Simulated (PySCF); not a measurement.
Assigning NMR signals

Geometry (Å), atoms numbered from 1 in this order:
```xyz
22

W    -0.0160    0.0037   -1.6949
N    -0.0035   -0.0045    0.6026
C     0.7736   -0.8579    1.2879
C     0.8123   -0.8965    2.6758
C     0.0132   -0.0145    3.3978
C    -0.7945    0.8723    2.6913
C    -0.7725    0.8441    1.3029
H     1.3882   -1.5357    0.6917
H     1.4654   -1.6141    3.1749
H     0.0195   -0.0183    4.4900
H    -1.4417    1.5861    3.2034
H    -1.3944    1.5259    0.7189
C    -0.0259    0.0104   -3.6939
O    -0.0321    0.0148   -4.8461
C     2.0434    0.0197   -1.7262
O     3.1894    0.0268   -1.7702
C    -2.0752   -0.0096   -1.7119
O    -3.2214   -0.0120   -1.7488
C    -0.0300    2.0620   -1.7245
O    -0.0498    3.2080   -1.7690
C    -0.0102   -2.0548   -1.7312
O    -0.0018   -3.2009   -1.7774
```

- structure optimised with PBE0-D3(BJ)/def2-SVP
- shieldings: GIAO KT2/pcSseg-1 (def2-TZVP on W)
- program: PySCF 2.14
- one computed conformer, no solvent, scalar relativity only through the core potential, rapidly exchanging positions averaged

Referencing at the same level of theory: 13C (σref 183.22) and 1H (σref 31.18) against TMS.

**Question.** Assign these signals to the numbered atoms. 13C{1H} NMR (computed): δ 200.0 (C), 189.5 (C), 149.4 (CH), 130.2 (CH), 119.7 (CH).

**Answer.** 
200.0 → C13, carbon bonded to O, W
189.5 → C15/C17/C19/C21, carbon bonded to O, W
149.4 → C3/C7, carbon bonded to C, N, H
130.2 → C5, carbon bonded to 2 C, H
119.7 → C4/C6, carbon bonded to 2 C, H

**Question.** Assign these signals to the numbered atoms. 1H NMR (400 MHz, computed): δ 8.56 (d, 2H), 7.33 (t, 1H), 6.85 (m, 2H).

**Answer.** 
8.56 → H8/H12, hydrogen on a carbon bonded to C, N
7.33 → H10, hydrogen on a carbon bonded to 2 C
6.85 → H9/H11, hydrogen on a carbon bonded to 2 C

W is described by an effective core potential, so it has no shielding of its own here; spin–orbit effects on the atoms bonded to it, which can be large, are absent, and the values of these neighbours are rough. Shifts are as computed, not scaled to solution data. Of 1313 compounds with measured shifts, 239 miss one by over three times the rms of a fit or turn the order of signals round; such compounds aren't used in these exercises. No couplings were computed; multiplicities are counted from neighbouring protons, with m where these are inequivalent, close in shift, in a saturated or five-membered ring or joined by F or P, and br s for small geminal =CH2 splittings.

Cost: the KT2/pcSseg-1 W:def2-TZVP NMR shielding run behind this (22 atoms in its input) took 71 s of wall time on 2 threads of Intel Xeon 6975P-C, with a peak memory of 2.6 GiB. The host was shared, so the time is rough.
